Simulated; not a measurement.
Reaction: MgF2 (SMILES [F][Mg][F]) → MgF2 (parent SMILES [F][Mg][F], triplet)
Each species at its own B3LYP-D3(BJ)/def2-TZVP minimum.

Total energies in hartree. Radicals and triplets start from unrestricted determinants; spin-orbit coupling is neglected. Correlated methods leave the cores frozen. No relativity. The UHF reference of F2Mg (parent SMILES [F][Mg][F], triplet) is spin-contaminated (<S^2> up to 0.04 over the pure value in the sets run). The determinant of F2Mg (parent SMILES [F][Mg][F], triplet) is a saddle point of the SCF energy; a lower one exists, which strains HF and MP2. The spin of F2Mg (parent SMILES [F][Mg][F], triplet) was assumed, and the state is the lowest solution found for it.

```csv
species,HF/def2-TZVPP,CCSD(T)/def2-TZVPP,HF/def2-QZVPP,CCSD(T)/def2-QZVPP,CCSDT(Q)/def2-TZVPP
1: MgF2 (SMILES [F][Mg][F]),-398.70656,-399.26601,-398.72791,-399.34202,-399.26678
"2: MgF2 (parent SMILES [F][Mg][F], triplet)",-398.52825,-399.06753,-398.54822,-399.13905,-399.06969
```

Task: Work out the adiabatic triplet-singlet gap (electronic) in kJ/mol: take Hartree-Fock from def2-QZVPP, extrapolate the CCSD(T) correlation energy as X^-3 (X = 3, 4), and add CCSDT(Q) - CCSD(T) in def2-TZVPP. 1 hartree = 2625.5 kJ/mol.

Result: 
Species 1: correlation (64·(-0.61411) - 27·(-0.55945))/37 = -0.65400; step -0.00077; E1 = -398.72791 + (-0.65400) + (-0.00077) = -399.38268
Species 2: correlation (64·(-0.59083) - 27·(-0.53928))/37 = -0.62845; step -0.00216; E2 = -398.54822 + (-0.62845) + (-0.00216) = -399.17883
-1·E1 +1·E2 = 0.20385 hartree = 535.2 kJ/mol.
